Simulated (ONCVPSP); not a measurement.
How hard is this lawrencium ONCV potential?

```json
{
 "Element": "Lr",
 "Generator": "ONCVPSP 4.0.1",
 "Type": "optimised norm-conserving Vanderbilt (ONCV)",
 "Functional": "PBEsol",
 "Relativity": "scalar-relativistic",
 "Frozen core": "[Xe] 4f14 5d10",
 "Valence charge": "25",
 "Reference configuration": "5f14 6s2 6p6 7s2 (charge +1)",
 "Partial waves": "6s+7s: rc 1.85 bohr, ncon 4, nbas 9, qcut 7.4 1/bohr, 2 projectors; 6p: rc 2.50 bohr, ncon 3, nbas 7, qcut 4.7 1/bohr, 2 projectors, debl 0.5 Ha; d scattering state at 0.13 Ha: rc 2.40 bohr, ncon 5, nbas 10, qcut 3.7 1/bohr, 1 projector; 5f: rc 1.20 bohr, ncon 4, nbas 9, qcut 15.3 1/bohr, 3 projectors, debl 0.9 Ha",
 "Local potential": "polynomial inside 0.95 bohr (lpopt 5, dvloc0 4 Ha)",
 "Core correction": "Teter function, fcfact 1.75, rcfact 1.2"
}
```

In the p channel the program set the typed energies aside and used -1.390, 0.250 Ha. In the d channel the program set the typed energies aside and used 0.050 Ha.

**Question.** For each optimised wave give the share of its norm inside rc, the residual kinetic energy above qcut (Ha) and the cutoffs (Ha) for errors of 10, 1, 0.1 and 0.01 mHa per electron.

**Answer.**

```tsv
wave	norm inside rc	residual KE	10 mHa	1 mHa	0.1 mHa	0.01 mHa
6s	0.952	4.0e-07	14.5	18.5	21.8	24.2
7s	0.074	4.9e-07	12.2	17.3	21.3	24.0
6p	0.957	1.4e-06	5.9	7.6	8.9	10.2
p projector 2	0.090	1.9e-06	4.7	6.5	8.0	9.2
d projector 1	0.139	8.6e-04	4.7	6.8	14.1	56.0
5f	0.747	2.3e-07	72.5	85.9	96.8	105.2
f projector 2	0.013	7.3e-09	44.2	63.7	79.4	91.7
f projector 3	0.030	4.1e-08	55.5	73.0	87.2	99.0
```

The occupied waves need 86 Ha and 97 Ha for 1 and 0.1 mHa. Note: ghosts flagged at negative energy: s at -332.7 eV, p at -55.2 eV (a further GHOST(-) flag falls on a real empty level of the atom); GHOST(+) flagged for d at 10.9 eV. A true bound ghost makes a file unfit for plane-wave use. 1 of 4 tests not solved or not reliable.

The ONCVPSP run behind this took 6.1 s of wall time on one thread (processor not recorded).
